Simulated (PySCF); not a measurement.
Compound: C₃H₆BBr.
SMILES with atom numbers: `[CH2:1]=[CH:2][CH2:3][BH:4][Br:5]` (hydrogens: H6, H7 on C1; H8 on C2; H9, H10 on C3; H11 on B4)

The calculation used PBE0-D3(BJ)/def2-SVP geometry optimisation, gas phase in PySCF.

Task: Give the optimised bond lengths and angles.

Result: 
| bond | length (Å) |
| --- | --- |
| C1=C2 | 1.333 |
| C2–C3 | 1.493 |
| C3–B4 | 1.560 |
| B4–Br5 | 1.908 |
| C1–H6 | 1.095 |
| C1–H7 | 1.093 |
| C2–H8 | 1.097 |
| C3–H9 | 1.105 |
| C3–H10 | 1.114 |
| B4–H11 | 1.206 |

A selection of angles:
| angle | degrees |
| --- | --- |
| C2–C1–H6 | 121.8 |
| C2–C1–H7 | 121.3 |
| H6–C1–H7 | 117.0 |
| C1–C2–C3 | 125.1 |
| C1–C2–H8 | 118.9 |
| C3–C2–H8 | 116.0 |
| C2–C3–B4 | 119.1 |
| C2–C3–H9 | 111.9 |
| C2–C3–H10 | 110.3 |
| B4–C3–H9 | 108.5 |
| B4–C3–H10 | 101.8 |
| H9–C3–H10 | 103.8 |
| C3–B4–Br5 | 122.8 |
| C3–B4–H11 | 121.5 |
| Br5–B4–H11 | 115.6 |

Torsions: C1–C2–C3–B4 -122° (anticlinal); C2–C3–B4–Br5 -13° (synperiplanar). The mirror-image conformer, all signs reversed, is as good.

B4 (three-coordinate boron) is planar (angles 122.8°, 121.5° and 115.6°, sum 359.9°, 0.02 Å off the plane of its three neighbours). The C–C distances run from 1.333 Å (C1=C2, drawn double) to 1.493 Å (C2–C3, drawn single), a spread of 0.160 Å. Of the pairs four or more bonds apart, Br5···H8 is among the closest relative to their van der Waals radii: 3.15 Å, 103 % of the sum of Bondi's values.

Point group: C1 (no symmetry element, even within 0.4 Å). PBE0-D3(BJ)/def2-SVP frequencies: not computed here. The numbers are those of one conformer.

Timing: the PBE0-D3(BJ)/def2-SVP geometry optimisation behind this (11 atoms in its input) needed 33 s of wall time on one thread of Arm Neoverse V1, with a peak memory of 0.5 GiB. The host was shared, so the time is rough.
